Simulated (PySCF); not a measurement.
C₂H₆Cl₄Ga₂O₂, neutral, multiplicity 1. Atoms are numbered in the order given.

```xyz
16

Ga     0.0000     0.0000     1.4586
Ga     0.0000     0.0000    -1.4586
O     -1.1209     0.5292     0.0000
C     -2.0719     1.5860     0.0000
H     -1.9272     2.2136     0.8917
H     -3.0899     1.1698     0.0000
H     -1.9272     2.2136    -0.8917
Cl     0.6152     1.7502     2.5247
Cl    -0.6152    -1.7502     2.5247
O      1.1209    -0.5292     0.0000
C      2.0719    -1.5860     0.0000
H      1.9272    -2.2136    -0.8917
H      1.9272    -2.2136     0.8917
H      3.0899    -1.1698     0.0000
Cl     0.6152     1.7502    -2.5247
Cl    -0.6152    -1.7502    -2.5247
```
Charge 0, spin multiplicity 1.

The structure is a stationary point at PBE0-D3(BJ)/def2-SVP. The isomer is the one that the SMILES or the coordinates give; other isomers of the formula were not compared. The values are those of a single conformer.

Computed with B3LYP/def2-SVP run with PySCF.

Atomic charges (e):

| atom | IAO | meta-Löwdin |
|---|---|---|
| Ga1 | 0.87 | 0.74 |
| Ga2 | 0.87 | 0.74 |
| O3 | -0.55 | -0.51 |
| C4 | -0.17 | -0.06 |
| H5 | 0.14 | 0.11 |
| H6 | 0.14 | 0.11 |
| H7 | 0.14 | 0.11 |
| Cl8 | -0.29 | -0.25 |
| Cl9 | -0.29 | -0.25 |
| O10 | -0.55 | -0.51 |
| C11 | -0.17 | -0.06 |
| H12 | 0.14 | 0.11 |
| H13 | 0.14 | 0.11 |
| H14 | 0.14 | 0.11 |
| Cl15 | -0.29 | -0.25 |
| Cl16 | -0.29 | -0.25 |
